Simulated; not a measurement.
Start from `OC1BC1` and change one atom or group to get `IC1BC1`.

PBE0-D4/def2-TZVP geometries, multiplicity 1. Each molecule was computed in one conformer, which needn't be the lowest.

Elements past krypton have def2 core potentials.

```tsv
property	`OC1BC1`
HOMO energy (PBE/def2-TZVPP) / eV	-6.00
HOMO–LUMO gap (PBE0/def2-TZVPP) / eV	5.88
HOMO–LUMO gap (PBE/def2-TZVPP) / eV	3.43
HOMO energy (ωB97M-V/def2-TZVPP) / eV	-9.71
size of the dipole moment (B3LYP/def2-TZVPP) / D	1.77
LUMO energy (B3LYP/def2-TZVPP) / eV	-1.76
```

(1) Give the same properties after the change, and the shifts. (An estimate is asked.)

Results:

(1) Computed: 
| property | `IC1BC1` | shift |
| --- | --- | --- |
| HOMO energy (PBE/def2-TZVPP) / eV | -5.91 | 0.09 |
| HOMO–LUMO gap (PBE0/def2-TZVPP) / eV | 5.21 | -0.67 |
| HOMO–LUMO gap (PBE/def2-TZVPP) / eV | 3.15 | -0.28 |
| HOMO energy (ωB97M-V/def2-TZVPP) / eV | -9.16 | 0.55 |
| size of the dipole moment (B3LYP/def2-TZVPP) / D | 1.27 | -0.50 |
| LUMO energy (B3LYP/def2-TZVPP) / eV | -2.01 | -0.25 |

With PBE0 the HOMO rises by 0.37 eV and the LUMO falls by 0.30 eV, so the gap narrows by about 0.67 eV. PBE moves the HOMO by 0.09 eV and ωB97M-V by 0.55 eV. The zero-point energy changes by -36.7 kJ/mol with -3 modes. Dipoles are sizes alone; their direction can turn.

B3LYP here is the variant with VWN-RPA as its local correlation; programs differ in this.

Spin–orbit coupling is left out; it splits and shifts lone-pair levels of the heavy atoms by tenths of an eV.

Positive LUMOs are unbound, so they and the gaps depend on the basis.

Wall times of runs on species here (8 to 9 atoms): PBE0-D4/def2-TZVPP single point (2 runs), 2.7 to 3.3 s each; B97M-V/def2-TZVPP single point (2 runs), 9 to 13 s each; wB97M-V/def2-TZVPP single point (2 runs), 10 to 15 s each; PBE0-D4/def2-TZVP relaxation (2 runs), 24 to 48 s each; PBE0-D4/def2-TZVP vibrational analysis (2 runs), 1.7 to 2.1 min each. They ran on 2 threads of Arm Neoverse V1 or Arm Neoverse V2. The hosts were shared with other jobs. The program was a development build.
